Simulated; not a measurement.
NbCpO(NMe2)2 (C9H17N2NbO), 30 atoms. Hardware: 4 threads of Arm Neoverse V2 on a shared host.

In the def2 sets Nb takes a core potential; there is no spin–orbit coupling. Correlated methods freeze 12 core orbitals; core or outer-core shells of Nb are correlated, in sets that lack core-valence functions.

**Question.** How many basis functions does each of these runs have, and roughly what does it cost? r2SCAN-D4/def2-SVP, charge 0 singlet, relaxation, 10 steps; r2SCAN-D4/def2-TZVP, charge 0 singlet, energy, from earlier orbitals; PBE0-D4/def2-SVP, charge -1 doublet at the geometry of the charge 0 singlet, energy; RPA@PBE/def2-SVP, charge 0 singlet, energy, from earlier orbitals; PBE0-D4/def2-SVP, charge 0 singlet, energy, from earlier orbitals; PBE-D4/def2-TZVP, charge 0 singlet, energy and forces, from earlier orbitals; PBE0-D4/def2-TZVP, charge 0 singlet, energy, from earlier orbitals; PBE-D4/def2-SVP, charge 0 singlet, energy, from earlier orbitals; PBE-D4/def2-SVP, charge 0 triplet at the geometry of the charge 0 singlet, energy, from earlier orbitals; PBE-D4/def2-SVP, charge 1 doublet at the geometry of the charge 0 singlet, energy, from earlier orbitals; PBE0-D4/def2-SVP, charge 0 triplet at the geometry of the charge 0 singlet, energy; PBE-D4/def2-SVP, charge -1 doublet at the geometry of the charge 0 singlet, energy, from earlier orbitals.

**Answer.** Other jobs shared the machine, so times can vary by a factor of up to 3. A dash marks memory too small to be measured apart from the calling script's.

| run | functions | fitting or Cholesky vectors | wall time | peak host memory (GiB) |
| --- | --- | --- | --- | --- |
| PBE-D4/def2-SVP, charge 0 singlet, energy, from earlier orbitals | 284 | 3172 | 7.5 s | – |
| PBE0-D4/def2-SVP, charge 0 singlet, energy, from earlier orbitals | 284 | 3217 | 14 s | 1.8 |
| PBE-D4/def2-SVP, charge 1 doublet at the geometry of the charge 0 singlet, energy, from earlier orbitals | 284 | 3172 | 15 s | – |
| PBE-D4/def2-TZVP, charge 0 singlet, energy and forces, from earlier orbitals | 514 | 3147 | 18 s | 1.6 |
| PBE-D4/def2-SVP, charge -1 doublet at the geometry of the charge 0 singlet, energy, from earlier orbitals | 284 | 3172 | 19 s | – |
| PBE-D4/def2-SVP, charge 0 triplet at the geometry of the charge 0 singlet, energy, from earlier orbitals | 284 | 3172 | 19 s | – |
| RPA@PBE/def2-SVP, charge 0 singlet, energy, from earlier orbitals | 284 | 2934 | 26 s | 1.4 |
| r2SCAN-D4/def2-TZVP, charge 0 singlet, energy, from earlier orbitals | 514 | 3147 | 28 s | 1.7 |
| PBE0-D4/def2-TZVP, charge 0 singlet, energy, from earlier orbitals | 514 | 3200 | 34 s | 3.2 |
| PBE0-D4/def2-SVP, charge 0 triplet at the geometry of the charge 0 singlet, energy | 284 | 3217 | 58 s | 2.1 |
| r2SCAN-D4/def2-SVP, charge 0 singlet, relaxation, 10 steps | 284 | 3172 | 1.8 min | – |
| PBE0-D4/def2-SVP, charge -1 doublet at the geometry of the charge 0 singlet, energy | 284 | 3217 | 2.4 min | 2.2 |
